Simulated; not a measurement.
Values are calculated unless marked as measured or tabulated.
Kinetic energies: the exact non-interacting value of the Kohn-Sham orbitals and orbital-free approximations, in hartree. Species: Og [Rn] 5f14 6d10 7s2 7p6; Tl2+ [Xe] 4f14 5d10 6s1; Gd52+ [Ne] 3s2. Level of theory: non-relativistic Kohn-Sham, exchange-only PBE, spin-polarised, spherical densities, point nucleus (a radial shooting solver on a logarithmic mesh with Libxc functionals). Every spin shell is full or empty, so the densities are truly spherical. Functionals are evaluated on that one density, not self-consistently.

exact: Og 46322.0; Tl2+ 18959.8; Gd52+ 7991.53
Thomas-Fermi: Og 44433; Tl2+ 18088; Gd52+ 7472.1
TF + vW/9: Og 46031; Tl2+ 18831; Gd52+ 7946.6
TF + vW/5: Og 47310; Tl2+ 19425; Gd52+ 8326.2
APBEK: Og 46339; Tl2+ 18969; Gd52+ 8010.5
revAPBEK: Og 46391; Tl2+ 18994; Gd52+ 8033.4
LKT: Og 52692; Tl2+ 21963; Gd52+ 10092
DePristo-Kress: Og 46222; Tl2+ 18922; Gd52+ 7994.3
Ernzerhof: Og 46110; Tl2+ 18870; Gd52+ 7990.0

Run times: 3 timed runs behind this took 0.11 to 0.4 s of wall time each, on one thread (processor not recorded).
